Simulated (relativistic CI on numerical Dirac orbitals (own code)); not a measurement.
Input to a radial Dirac CI calculation:

```
atom Ds  Z=110  charge=108  electrons=2
nucleus A=282  rms_radius_fm=6.0522
hamiltonian dirac-coulomb  breit=on  qed=on  c_scale=1
orbitals kli  potential=per-configuration
slater_scale 1
correlation none
mixing on
configurations
  1s2
  1s 2p
  1p 2p
  1s 1p
end
```

Question: How did the run end?

Answer: The self-consistent field of one configuration failed: SCF of 1p 2p ended with code -1.
